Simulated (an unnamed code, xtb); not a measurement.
**Two structures of C4H11AlSi**

We compare X, a singlet given by its coordinates, with Y, `[CH2]1C[SiH2]C[CH2][AlH]1`, a singlet. Both are isolated molecules in the gas phase, relaxed with PBE-D3(BJ)/def2-SVP; the shapes shown needn't be the lowest conformers.

X (Å):

| atom | x (Å) | y (Å) | z (Å) |
| --- | --- | --- | --- |
| C | 2.3808 | 1.9920 | -0.6534 |
| C | 2.8439 | 0.6624 | -0.6866 |
| C | 2.0085 | -0.4942 | -0.6874 |
| C | -0.4645 | 1.1776 | 0.9963 |
| Al | 1.4713 | 0.7618 | 0.9794 |
| Si | -1.4579 | 1.0136 | -0.5888 |
| H | 1.4212 | 2.2571 | -1.1327 |
| H | 3.0956 | 2.8130 | -0.5022 |
| H | 3.8891 | 0.5048 | -0.3563 |
| H | 2.4802 | -1.4836 | -0.6030 |
| H | 1.0592 | -0.4714 | -1.2531 |
| H | 2.3459 | 0.6224 | 2.3055 |
| H | -0.9188 | 0.5112 | 1.7637 |
| H | -0.5736 | 2.2145 | 1.3848 |
| H | -0.8595 | 1.8542 | -1.6917 |
| H | -2.8936 | 1.4474 | -0.4289 |
| H | -1.4648 | -0.4138 | -1.0753 |

Close contacts (Å): C1–C2 1.41, C1–Al5 2.24, C2–C3 1.43, C2–Al5 2.16, C3–Al5 2.16, C4–Al5 1.98, C4–Si6 1.88, C1–H7 1.10, C1–H8 1.10, C2–H9 1.11, C3–H10 1.10, C3–H11 1.11, C4–H13 1.11, C4–H14 1.11, Al5–H12 1.59, Si6–H15 1.51, Si6–H16 1.51, Si6–H17 1.51.

Y (Å):

```xyz
17

C    -0.7070   -1.1464   -0.2448
C    -2.0469   -0.3698   -0.3116
C    -0.7150    1.5735    1.7755
C     0.3358    1.8310    0.6654
Al    0.8138    0.1255   -0.2258
Si   -2.3559    0.8123    1.1579
H    -0.6228   -1.8801   -1.0771
H    -0.6662   -1.7679    0.6817
H    -2.9237   -1.0529   -0.3833
H    -2.0940    0.2494   -1.2358
H    -3.0100    0.0722    2.2999
H    -3.3069    1.8991    0.7172
H    -0.3090    0.8776    2.5441
H    -0.9658    2.5015    2.3379
H     1.2317    2.3525    1.0698
H    -0.0747    2.5320   -0.1003
H     2.2587   -0.1878   -0.8563
```

Q: Estimate E(Y) − E(X) at the level CCSD(T)/def2-SVP + ΔMP2/def2-TZVPP.

A: Calculated at CCSD(T)/def2-SVP + ΔMP2/def2-TZVPP: E(Y) − E(X) = −10.8 kcal/mol, so structure Y lies lower.

How the difference moves with the method:

| level | geometry | E(Y) − E(X) (kcal/mol) | departure from the last row (kcal/mol) | job, with rough time for the two |
| --- | --- | --- | --- | --- |
| PBE-D3(BJ)/def2-SVP | PBE-D3(BJ)/def2-SVP | −10.1 | +0.7 | optimisation, 83 s |
| HF/def2-SVP | PBE-D3(BJ)/def2-SVP | −15.3 | −4.5 | part of the CCSD(T) run |
| MP2/def2-SVP | PBE-D3(BJ)/def2-SVP | −13.3 | −2.5 | part of the CCSD(T) run |
| CCSD(T)/def2-SVP | PBE-D3(BJ)/def2-SVP | −12.6 | −1.8 | single point |
| CCSD(T)/def2-SVP + ΔMP2/def2-TZVPP | PBE-D3(BJ)/def2-SVP | −10.8 |  | single point, 55 s |

None of the levels shown reverses the order. The largest departure from CCSD(T)/def2-SVP + ΔMP2/def2-TZVPP is that of HF/def2-SVP, 4.5 kcal/mol. Levels run at GFN2-xTB geometries aren't shown. The last row adds to CCSD(T) the change of the MP2 difference between the two basis sets, here +1.8 kcal/mol.

With thermal terms from frequencies at re-optimised GFN2-xTB minima (ideal gas, soft modes damped towards free rotors, one conformer each, 298.15 K, 1 atm): on the last row, ΔE + ΔZPE = −6.4, ΔH = −7.8, ΔG = −3.6 kcal/mol.

The correlated steps freeze 14 core orbitals. Codes used: unnamed code, xtb 6.7.1; the last row on 4 threads of Arm Neoverse V1 on a shared host.

Wall times with 17 atoms in the input: unnamed code (10 runs), 0.18 to 67 s each. They ran on 4 threads of Arm Neoverse V1. The times give a sense of scale. The machines were shared, and the unnamed code was a development build.
